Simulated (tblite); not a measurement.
All values are computed: GFN2-xTB (tblite) harmonic vibrations without scaling, gas phase. Errors from tens to a few hundred cm⁻¹ against measured bands are possible. Modes of hydrogen on phosphorus and silicon can be 10 to 20 % off. One conformer each. Thermal functions are those of the rigid rotor and harmonic oscillator, without mixing of conformers.

Question: Order these by their heat capacity Cp at 200 K, highest first (cal/(mol K)).
A. `C=C(C)[C@@H]1[SiH2][C@H]1OC`
B. `C=C(F)[Si]1(C(F)F)[SiH2]O[SiH2]1`
C. `[H]/N=C\C[C@@H](C)CC(C)(C)F`
D. `Cc1ccc(Cl)c(C)p1`
E. `CCO[C@H]1C=CC[SiH2]1`
F. `FC(F)(F)P(CP)C1CC1`
G. `CC/C(=C\N(C)C)CCF`

Answer: B (39.7), G (35.8), C (35.4), F (34.4), A (30.4), D (28.2), E (27.5).

```
                          SMILES  atoms  mass (u)  symmetry number  modes under 300 cm⁻¹  ZPE (kcal/mol)  S translation (cal/(mol K))  S rotation  S vibration      S    Cp
C=C(F)[Si]1(C(F)F)[SiH2]O[SiH2]1     17    199.98                1                    10            57.9                         39.8        30.0         33.6  103.4  39.7
               CC/C(=C\N(C)C)CCF     26    145.13                1                    11           142.1                         38.9        29.3         28.5   96.6  35.8
     [H]/N=C\C[C@@H](C)CC(C)(C)F     26    145.13                1                    11           142.4                         38.9        29.1         26.4   94.4  35.4
              FC(F)(F)P(CP)C1CC1     19    188.01                1                    11            81.0                         39.6        29.7         27.5   96.9  34.4
     C=C(C)[C@@H]1[SiH2][C@H]1OC     20    128.07                1                     7           100.2                         38.5        28.1         19.8   86.4  30.4
                Cc1ccc(Cl)c(C)p1     17    158.01                1                     7            79.7                         39.1        28.8         16.3   84.2  28.2
            CCO[C@H]1C=CC[SiH2]1     20    128.07                1                     6           101.2                         38.5        27.9         17.8   84.1  27.5
```

Entropies and Cp are for 200 K and 1 bar.

Run times: 4 of the runs behind this (GFN2-xTB harmonic vibrations; inputs of 17 to 26 atoms) took 1.7 to 4.4 s of wall time each, on one thread of various Arm Neoverse and Intel Xeon processors. The hosts were shared with other jobs.
